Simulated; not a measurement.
Program: an electronic-structure code.

input.yaml

```yaml
crystal:
  periodic: [false, false, false]
  atoms:
    - { symbol: C, position_ang: [-0.182055, 1.584384, -1.280876] }
    - { symbol: Al, position_ang: [-0.146532, 0.048919, -0.083952] }
    - { symbol: O, position_ang: [1.170604, -0.688491, 0.806886] }
    - { symbol: Si, position_ang: [-0.072902, -1.757622, 1.334873] }
    - { symbol: H, position_ang: [0.53608, 1.435805, -2.105417] }
    - { symbol: H, position_ang: [0.122944, 2.49349, -0.73454] }
    - { symbol: H, position_ang: [-1.178169, 1.760524, -1.715341] }
    - { symbol: H, position_ang: [0.147659, -3.18614, 0.949478] }
    - { symbol: H, position_ang: [-0.309128, -1.73707, 2.81179] }
basis:
  gaussian: { orbitals: def2-SVP }
hamiltonian:
  xc: b3lyp
  dispersion: d4
neb:
  order_check: false
  images: 9
  f_tol: 0.2
  max_iterations: 8
  initial_path: idpp
  final_atoms:
    - { symbol: C, position_ang: [-0.16702413, 1.63383183, -1.21920257] }
    - { symbol: Al, position_ang: [-0.12445766, 0.12165294, 0.0069781] }
    - { symbol: O, position_ang: [0.99727656, -1.21798707, 0.14652097] }
    - { symbol: Si, position_ang: [-0.04538644, -1.67306798, 1.44039255] }
    - { symbol: H, position_ang: [0.74336851, 2.24490716, -1.09397075] }
    - { symbol: H, position_ang: [-1.04262784, 2.28238078, -1.06205638] }
    - { symbol: H, position_ang: [-0.183887, 1.27282144, -2.26181015] }
    - { symbol: H, position_ang: [-0.71183833, -2.99845678, 1.24807881] }
    - { symbol: H, position_ang: [0.62307733, -1.71228332, 2.77797044] }
  relax_end_points: true
```

Command:

```bash
$ dft run input.yaml --threads 1 --pin off --max-ram 2048MiB --backend cpu --events-out ev --progress --plain --runs-dir out
```

What does the program answer?

The program refused the input.

```
Error: invalid value for `basis.gaussian`: such a run doesn't read neb.relax_end_points; remove what it names
```

Timing: the B3LYP-D4/def2-SVP path search behind this (9 atoms in its input) lasted 0.07 s of wall time on one thread of Intel Xeon at 2.5 GHz (Skylake/Cascade Lake). The host was shared, and the program was a development build.
